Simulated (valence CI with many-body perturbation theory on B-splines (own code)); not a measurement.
## Fl¹⁰⁷⁺: electric-dipole lines

Level of theory: valence CI with perturbative core correlation (CI+MBPT): five valence electrons over a frozen Dirac-Fock core [He], radial functions for each j: 9 s, 9 p, 8 d, 6 f, 3 g, 1 h, with the one-electron correlation potential Σ1 (screened to all orders), the two-electron term Σ2, the three-electron term Σ3, Breit, model QED; selected single and double excitations, second order for the rest (own B-spline code, finite nucleus).

The last digits are not significant, and no measured levels were compared; by estimate large intervals hold to a few tenths of a per cent, small ones and those within an open d or f shell to about a per cent. Among the levels kept, up to 1800 cm⁻¹ of a level comes from second order outside the variational space, and about a tenth of that is noise between levels of different J, which matters for small intervals. The start configuration was taken from a lighter ion of the sequence.

Lines 1 to 50 of 234 in falling wavelength, among levels below 35484 eV, chosen from the strongest by gf and those to the six lowest levels. Wavelengths and rates use the calculated energies. Electric multipoles are in the length gauge, E1 and E2 with the static RPA response of the core. Weak lines are less certain than strong ones. Lines between different terms over intervals too small for the method are left out, as are lines whose strength nearly cancels. The highest levels of a list are the least certain.

Levels are named by their leading jj configuration (3d3/2^4 stands for four electrons in 3d with j = 3/2), which in mixed levels can hold well under half, so a name can repeat and another be missing. Letters in brackets count levels of one name in rising energy.

```csv
λ vac (nm),Upper,Lower,A (s⁻¹),S (a.u.)
64.63,(2s^2 2p1/2^2 4f5/2) J=5/2,(2s^2 2p1/2^2 4d5/2) J=5/2,4.26e+06,3.40e-03
44.62,(2s 2p1/2^2 2p3/2 3s) J=3/2 [b],(2s 2p1/2^2 2p3/2 3p1/2) J=5/2,2.76e+06,4.84e-04
37.22,(2s^2 2p1/2^2 5p1/2) J=1/2,(2s^2 2p1/2^2 5s) J=1/2,1.07e+09,5.47e-02
21.06,(2s^2 2p1/2^2 4d3/2) J=3/2,(2s^2 2p1/2^2 4p3/2) J=3/2,4.62e+08,8.51e-03
18.12,(2s^2 2p1/2^2 4p1/2) J=1/2,(2s^2 2p1/2^2 4s) J=1/2,3.43e+09,2.01e-02
11.44,(2s^2 2p1/2^2 4f5/2) J=5/2,(2s^2 2p1/2 2p3/2 3s) J=3/2 [b],1.50e+07,6.67e-05
9.821,(2s^2 2p1/2^2 4f5/2) J=5/2,(2s^2 2p1/2 2p3/2 3s) J=5/2,2.06e+07,5.77e-05
9.817,(2s 2p1/2^2 2p3/2 3p1/2) J=5/2,(2s 2p1/2^2 2p3/2 3s) J=3/2 [a],2.57e+09,7.20e-03
9.100,(2s 2p1/2^2 2p3/2 3p1/2) J=3/2 [a],(2s 2p1/2^2 2p3/2 3s) J=3/2 [a],1.17e+09,1.74e-03
8.516,(2s^2 2p1/2 2p3/2 3p1/2) J=1/2,(2s^2 2p1/2 2p3/2 3s) J=3/2 [b],2.76e+08,1.68e-04
8.443,(2s^2 2p1/2^2 3d3/2) J=3/2,(2s^2 2p1/2^2 3p3/2) J=3/2,1.61e+09,1.91e-03
8.441,(2s^2 2p1/2 2p3/2 3p1/2) J=3/2 [a],(2s^2 2p1/2 2p3/2 3s) J=3/2 [b],1.73e+08,2.05e-04
8.394,(2s 2p1/2^2 2p3/2 3p1/2) J=1/2,(2s 2p1/2^2 2p3/2 3s) J=3/2 [b],7.01e+09,4.09e-03
8.352,(2s 2p1/2^2 2p3/2 3p1/2) J=3/2 [b],(2s 2p1/2^2 2p3/2 3s) J=3/2 [b],4.45e+09,5.11e-03
8.268,(2s^2 2p1/2 2p3/2 3p1/2) J=5/2,(2s^2 2p1/2 2p3/2 3s) J=3/2 [b],4.58e+09,7.66e-03
8.133,(2s^2 2p1/2 2p3/2 3p1/2) J=1/2,(2s^2 2p1/2 2p3/2 3s) J=1/2,1.07e+09,5.68e-04
8.065,(2s^2 2p1/2 2p3/2 3p1/2) J=3/2 [a],(2s^2 2p1/2 2p3/2 3s) J=1/2,2.85e+09,2.95e-03
7.966,(2s^2 2p1/2^2 4f7/2) J=7/2,(2s^2 2p1/2^2 4d5/2) J=5/2,3.60e+10,7.18e-02
7.525,(2s^2 2p1/2 2p3/2 3p1/2) J=3/2 [a],(2s^2 2p1/2 2p3/2 3s) J=5/2,3.18e+09,2.67e-03
7.387,(2s^2 2p1/2 2p3/2 3p1/2) J=5/2,(2s^2 2p1/2 2p3/2 3s) J=5/2,5.84e+09,6.97e-03
7.262,(2s^2 2p1/2 2p3/2 3p1/2) J=1/2,(2s^2 2p1/2 2p3/2 3s) J=3/2 [a],1.13e+10,4.28e-03
7.208,(2s^2 2p1/2 2p3/2 3p1/2) J=3/2 [a],(2s^2 2p1/2 2p3/2 3s) J=3/2 [a],5.67e+09,4.19e-03
7.081,(2s^2 2p1/2 2p3/2 3p1/2) J=5/2,(2s^2 2p1/2 2p3/2 3s) J=3/2 [a],2.85e+08,2.99e-04
6.972,(2s 2p1/2^2 2p3/2 3p1/2) J=1/2,(2s 2p1/2^2 2p3/2 3s) J=1/2,1.81e+09,6.05e-04
6.943,(2s 2p1/2^2 2p3/2 3p1/2) J=3/2 [b],(2s 2p1/2^2 2p3/2 3s) J=1/2,7.14e+09,4.72e-03
6.745,(2s^2 2p1/2^2 3p1/2) J=1/2,(2s^2 2p1/2^2 3s) J=1/2,1.72e+10,5.21e-03
6.524,(2s^2 2p1/2 2p3/2 3p1/2) J=3/2 [b],(2s^2 2p1/2^2 4d5/2) J=5/2,1.43e+08,7.82e-05
6.442,(2s 2p1/2^2 2p3/2 3p1/2) J=5/2,(2s 2p1/2^2 2p3/2 3s) J=5/2,9.67e+09,7.65e-03
6.126,(2s 2p1/2^2 2p3/2 3p1/2) J=3/2 [a],(2s 2p1/2^2 2p3/2 3s) J=5/2,1.87e+10,8.49e-03
4.831,(2s^2 2p1/2 2p3/2 3s) J=5/2,(2s^2 2p1/2^2 4p3/2) J=3/2,2.97e+08,9.92e-05
4.720,(2s^2 2p1/2^2 4f7/2) J=7/2,(2s^2 2p1/2 2p3/2 3s) J=5/2,3.45e+08,1.43e-04
4.440,(2s^2 2p1/2 2p3/2 3p1/2) J=3/2 [b],(2s^2 2p1/2 2p3/2 3s) J=3/2 [b],1.32e+10,2.27e-03
4.334,(2s^2 2p1/2 2p3/2 3p1/2) J=3/2 [b],(2s^2 2p1/2 2p3/2 3s) J=1/2,1.11e+10,1.78e-03
4.173,(2s^2 2p1/2 2p3/2 3p1/2) J=3/2 [b],(2s^2 2p1/2 2p3/2 3s) J=5/2,4.21e+10,6.04e-03
4.108,(2s 2p1/2^2 2p3/2 3p1/2) J=1/2,(2s 2p1/2^2 2p3/2 3s) J=3/2 [a],6.95e+09,4.76e-04
4.098,(2s 2p1/2^2 2p3/2 3p1/2) J=3/2 [b],(2s 2p1/2^2 2p3/2 3s) J=3/2 [a],4.50e+09,6.11e-04
4.074,(2s^2 2p1/2 2p3/2 3p1/2) J=3/2 [b],(2s^2 2p1/2 2p3/2 3s) J=3/2 [a],1.12e+10,1.49e-03
3.827,(2s^2 2p1/2^2 4f5/2) J=5/2,(2s^2 2p1/2^2 4d3/2) J=3/2,2.96e+11,4.91e-02
3.409,(2s^2 2p1/2^2 4d5/2) J=5/2,(2s^2 2p1/2^2 4p3/2) J=3/2,7.05e+11,8.27e-02
3.391,(2s^2 2p1/2 2p3/2 3p1/2) J=5/2,(2s^2 2p1/2^2 4d3/2) J=3/2,6.06e+09,7.00e-04
2.953,(2s 2p1/2^2 2p3/2 3p1/2) J=5/2,(2s^2 2p1/2 2p3/2 3p1/2) J=3/2 [b],1.43e+10,1.09e-03
2.885,(2s 2p1/2^2 2p3/2 3p1/2) J=3/2 [a],(2s^2 2p1/2 2p3/2 3p1/2) J=3/2 [b],6.96e+09,3.30e-04
2.611,(2s 2p1/2 2p3/2^3) J=3/2 [a],(2s^2 2p3/2^3) J=3/2,5.57e+09,1.96e-04
2.564,(2s 2p1/2^2 2p3/2 3s) J=3/2 [a],(2s^2 2p1/2^2 4d5/2) J=5/2,1.93e+09,6.42e-05
2.505,(2s^2 2p1/2 2p3/2 3p1/2) J=3/2 [b],(2s^2 2p1/2^2 4d3/2) J=3/2,7.05e+08,2.19e-05
2.444,(2s 2p1/2 2p3/2^3) J=5/2,(2s^2 2p3/2^3) J=3/2,2.40e+10,1.04e-03
2.364,(2s 2p1/2^2 2p3/2 3s) J=5/2,(2s^2 2p1/2 2p3/2 3s) J=5/2,2.08e+10,8.15e-04
2.332,(2s 2p1/2^2 2p3/2 3s) J=5/2,(2s^2 2p1/2 2p3/2 3s) J=3/2 [a],1.79e+10,6.70e-04
2.258,(2s 2p1/2^2 2p3/2 3p1/2) J=5/2,(2s^2 2p1/2 2p3/2 3p1/2) J=5/2,2.32e+10,7.92e-04
2.245,(2s 2p1/2^2 2p3/2 3p1/2) J=5/2,(2s^2 2p1/2 2p3/2 3p1/2) J=3/2 [a],1.21e+10,4.05e-04
```

Timing: the calculation behind this took 5.1 min on one thread of Arm Neoverse N1. The host was shared, so the time is rough.
